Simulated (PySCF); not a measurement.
Simulated absorption spectrum

Compound: CF2(COOEt)2, C₇H₁₀F₂O₄.
SMILES: `CCOC(=O)C(F)(F)C(=O)OCC`

Method used: TDDFT wB97X-D/def2-SVPD, vertical, gas phase, core orbitals frozen in the response (PySCF). Geometry: PBE0-D3(BJ)/def2-SVP, one conformer, isolated molecule.

Computed states:

```json
{"state": "S1", "E (eV)": "5.70", "f": "0.0006"}
{"state": "S2", "E (eV)": "5.77", "f": "0.0029"}
{"state": "S3", "E (eV)": "7.23", "f": "0.0056"}
{"state": "S4", "E (eV)": "7.54", "f": "0.0080"}
{"state": "S5", "E (eV)": "7.91", "f": "0.124"}
{"state": "S6", "E (eV)": "7.93", "f": "0.099"}
{"state": "S7", "E (eV)": "8.16", "f": "0.0019"}
{"state": "S8", "E (eV)": "8.24", "f": "0.032"}
{"state": "S9", "E (eV)": "8.48", "f": "0.0028"}
{"state": "S10", "E (eV)": "8.78", "f": "0.046"}
```

Broadening: Gaussians 0.5 eV wide at half height, area fixed by f = 4.319×10⁻⁹ ∫ε dν̃. The cross-section is σ = 3.8235×10⁻²¹ ε cm², given in Mb (10⁻¹⁸ cm²). The width is an assumption, not a result. The curve ends short of the highest state used, and states not computed would add to its high-energy end.

Problem. Give the broadened spectrum and its maxima.

Solution. 
```tsv
λ (nm)	σ (Mb)
151.6	28.38
153.9	41.93
156.2	48.68
158.5	43.63
160.8	30.59
163.1	17.45
165.4	8.74
167.7	4.41
170.0	2.58
172.3	1.74
174.6	1.20
176.9	0.76
179.2	0.43
181.5	0.21
183.8	0.09
186.1	0.03
188.4	0.01
190.7	0.01
193.0	0.01
195.2	0.02
197.5	0.04
199.8	0.08
202.1	0.16
204.4	0.26
206.7	0.39
209.0	0.52
211.3	0.63
213.6	0.70
215.9	0.71
218.2	0.66
220.5	0.58
222.8	0.47
225.1	0.35
227.4	0.25
229.7	0.17
232.0	0.11
234.3	0.06
236.6	0.04
238.9	0.02
241.2	0.01
243.5	0.01
245.8	0.00
248.1	0.00
250.4	0.00
```

Maxima: 215 nm (5.76 eV), ε about 190, made up of S1 (16%) and S2 (84%); 156 nm (7.93 eV), ε about 13000, made up of S5 (52%) and S6 (42%) (ε in L mol⁻¹ cm⁻¹; maxima over ε = 5, shares over 10%).

Problem. What would ε be at 7.93 eV, the highest of these maxima, with half the width (0.25 eV)?

Solution. About 23800 L mol⁻¹ cm⁻¹ against 12700, a factor of about 1.9; a lone state at its own centre would give exactly 2.

Problem. Coming from long wavelengths, where does ε first pass 100 L mol⁻¹ cm⁻¹?

Solution. At about 224 nm (5.52 eV), 0.18 eV below S1.

Problem. On this curve, what absorbance would a 10⁻⁴ mol/L sample give at 222 nm over a 1 cm path?

Solution. 222 nm is 5.585 eV, where ε is about 130 L mol⁻¹ cm⁻¹, so A = ε c l ≈ 0.013 (Beer–Lambert, with the gas-phase spectrum and the assumed width).

Timing: the TDDFT wB97X-D/def2-SVPD run behind this (23 atoms in its input) took 2 min on 2 threads of Intel Xeon Platinum 8488C, with a peak memory of 2.2 GiB. The host was shared, so the time is rough.
